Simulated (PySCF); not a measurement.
Fill in the blanks.

Species: C4H4F3NO2 (charge +1 and doublet state).
SMILES: `FC(F)(O[CH][CH+]NC=O)F`

```json
{"property": "point group of the GFN2-xTB geometry", "level": "GFN2-xTB", "value": "?"}
{"property": "rotational constants A, B, C of the GFN2-xTB geometry", "level": "GFN2-xTB", "value": "4.135, 0.505, 0.488 GHz"}
{"property": "isotropic g value", "level": "unrestricted B3LYP/pcH-1, mean-field spin–orbit", "value": "?"}
{"property": "spin squared ⟨S²⟩", "level": "unrestricted B3LYP/pcH-1", "value": "?"}
{"property": "largest isotropic hyperfine couplings (means over sets of like nuclei)", "level": "unrestricted B3LYP/pcH-1", "value": "?"}
```

Electronic properties: PySCF, gas phase, density fitting. GFN2-xTB frequencies show an imaginary mode (103i cm⁻¹), so this geometry is no minimum at that level. Hyperfine couplings depend on the geometry, which wasn't re-optimised at a DFT level. The unpaired spin is shared among atoms: the largest Mulliken spin population is 0.44.

Problem. What are the largest isotropic hyperfine couplings (means over sets of like nuclei)?

Solution. 1H -35.1, 13C +30.0, 1H -21.4, 17O -18.1, 1H -13.3 MHz.

Problem. What is the spin squared ⟨S²⟩?

Solution. 0.755.

Problem. Give the isotropic g value.

Solution. 2.00377.

Problem. The point group of the GFN2-xTB geometry?

Solution. Cs.

g_iso is shifted by about +1450 ppm from the free-electron value 2.002319. With B = h/(8π²I), that is 505.379 GHz u Å² over I, the principal moments of inertia are 122.2, 1000.7 and 1035.8 u Å² (most abundant isotopes). ⟨S²⟩ is 0.005 above the pure-spin value S(S + 1) = 0.75. The rotational constants make it an asymmetric top with κ = (2B − A − C)/(A − C) = -0.99, nearer the prolate limit (−1). At 9.50 GHz, hν = g·μB·B₀ (B₀ the magnetic field) puts the centre of the isotropic spectrum, to first order, at 338.7 mT.

For the EPR job (B3LYP), time: 1.7 min of wall time (with the writing of density and orbital grids); peak memory 0.96 GiB. Hardware: Arm Neoverse V1, one thread, shared host with 32 logical CPUs at a one-minute load of 19.

One conformer stands for the species.
